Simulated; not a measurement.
Xe IV, configuration [Kr] 4d10 5s2 5p3. Method: Dirac Kohn-Sham, PBE, spin-unpolarised, spherical densities, point nucleus; open shells fill j = l - 1/2 first; computed with a radial shooting solver on a logarithmic mesh with Libxc functionals.

Normalised radial functions P(r) = r R(r) (large component), r in bohr:

```
   r/bohr * 4p1/2 (the largest magnitude, 1.34, reaches the edge; | marks zero)
 0.001074                             *
 0.001231                             *
 0.001421                             *
 0.001628                             *
 0.001881                             *
 0.002155                             *
 0.002488                             *
 0.002851                             *
 0.003292                             *
 0.003802                             *
 0.004356                             |*
 0.005031                             |*
 0.005764                             |*
 0.006657                             |*
 0.007626                             |*
 0.008808                             |*
  0.01009                             | *
  0.01165                             | *
  0.01346                             |  *
  0.01542                             |  *
  0.01781                             |   *
   0.0204                             |    *
  0.02356                             |     *
  0.02699                             |      *
  0.03117                             |       *
  0.03572                             |       *
  0.04125                             |        *
  0.04764                             |         *
  0.05458                             |         *
  0.06303                             |         *
  0.07221                             |        *
   0.0834                             |      *
  0.09555                             |   *
   0.1103                             |*
   0.1264                          *  |
    0.146                     *       |
   0.1686                 *           |
   0.1932               *             |
   0.2231              *              |
   0.2556               *             |
   0.2952                    *        |
   0.3382                          *  |
   0.3906                             |     *
   0.4475                             |             *
   0.5168                             |                    *
   0.5968                             |                         *
   0.6838                             |                          *
   0.7897                             |                        *
   0.9047                             |                    *
    1.045                             |               *
    1.197                             |          *
    1.382                             |      *
    1.584                             |   *
    1.829                             | *
    2.112                             |*
     2.42                             *
    2.795                             *
    3.202                             *
    3.698                             *
    4.237                             *
    4.893                             *
    5.606                             *
    6.474                             *
```

4p1/2: eigenvalue -183.01 eV, 2 radial nodes at r = 0.114, 0.355 bohr, <r> = 0.745 bohr, 90 % of the charge inside 1.09 bohr.

Timing: the calculation behind this took 0.19 s of wall time on one thread (processor not recorded).
